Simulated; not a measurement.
Isolated molecules relaxed with PBE0-D4/def2-TZVP; ΔE leaves out vibrations. CBS: MP2 limit from def2 TZ/QZ plus the TZ coupled-cluster correction, frozen cores. DFT in def2-TZVPP. B3LYP here is the variant with VWN-RPA as its local correlation; programs differ in this. For Se outer-core shells are correlated without core-valence functions, which leaves a few kJ/mol of doubt a bond. Scalar relativity is left out up to krypton. Each species was taken in one conformer, which may not be the lowest.

`C[Se][AlH2]` + `C#C[SiH2]CN` → `NC[SiH2][AlH2]` + `C#C[Se]C`  (redistribution)

CCSD(T)/CBS gives +199.2 kJ/mol.

Problem. Another level gave +200.6 kJ/mol. Which?
A. B3LYP/def2-TZVPP
B. B2PLYP/def2-TZVPP
C. MP2/def2-TZVPP
D. HF/def2-TZVPP

Solution. C. MP2/def2-TZVPP 200.6, B3LYP 189.6, HF/def2-TZVPP 209.0, B2PLYP 195.2 kJ/mol.

Largest T1 diagnostic among the species: 0.011.

From PBE to PBE0 (25 % exact exchange), in def2-TZVPP and without D4, ΔE moves by +8.7 kJ/mol. In def2-TZVPP, CCSD(T) changes the Hartree–Fock value by −16.7 kJ/mol (the triples alone add −1.7 kJ/mol) and MP2 changes it by −8.5 kJ/mol.

CCSD(T)/CBS has its own doubt, a few kJ/mol and more with outer-core shells, so smaller differences from it don't rank the levels.

Wall-clock times of runs on species here (8 to 12 atoms): PBE0-D4/def2-TZVPP single point (4 runs), 1.7 to 3.5 s each on 2 to 4 threads; PBE0-D4/def2-TZVP vibrational analysis (2 runs), 98 s to 2.3 min each on 2 threads. They ran on various Arm Neoverse and Intel Xeon processors (where recorded). Some hosts were shared, so the times are rough. The program was a development build.
